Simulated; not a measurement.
The numbers below are computed, except where a source is named.
Species: Rg I. Configuration: [Rn] 5f14 6d9.75 7s1.25 (fractional occupations, a model configuration). Level of theory: Dirac Kohn-Sham, B86b exchange with PBE correlation, spin-unpolarised, spherical densities, point nucleus; open shells fill j = l - 1/2 first (a radial shooting solver on a logarithmic mesh with Libxc functionals).

Unscreened Slater integrals over Kohn-Sham orbitals (cm^-1). Large and small components are both included.

| integral | value |
|---|---|
| F0(6d5/2,6d5/2) | 103350 |
| F2(6d5/2,6d5/2) | 53331 |
| F4(6d5/2,6d5/2) | 35148 |
| F0(6d5/2,6d3/2) | 108080 |
| F2(6d5/2,6d3/2) | 55814 |
| G2(6d5/2,6d3/2) | 55464 |
| G4(6d5/2,6d3/2) | 36704 |
| F0(6d5/2,7s1/2) | 86713 |
| G2(6d5/2,7s1/2) | 33274 |
| F0(6d5/2,6p3/2) | 121640 |
| F2(6d5/2,6p3/2) | 58142 |
| G1(6d5/2,6p3/2) | 65714 |
| G3(6d5/2,6p3/2) | 41029 |
| F0(6d3/2,6d3/2) | 113530 |
| F2(6d3/2,6d3/2) | 59261 |
| F0(6d3/2,7s1/2) | 89174 |
| G2(6d3/2,7s1/2) | 29682 |
| F0(6d3/2,6p3/2) | 129640 |
| F2(6d3/2,6p3/2) | 64967 |
| G1(6d3/2,6p3/2) | 77629 |
| G3(6d3/2,6p3/2) | 48435 |
| F0(7s1/2,7s1/2) | 77840 |
| F0(7s1/2,6p3/2) | 95203 |
| G1(7s1/2,6p3/2) | 13556 |
| F0(6p3/2,6p3/2) | 155960 |
| F2(6p3/2,6p3/2) | 85294 |

The run behind this took 0.27 s (wall time) on one thread (processor not recorded).
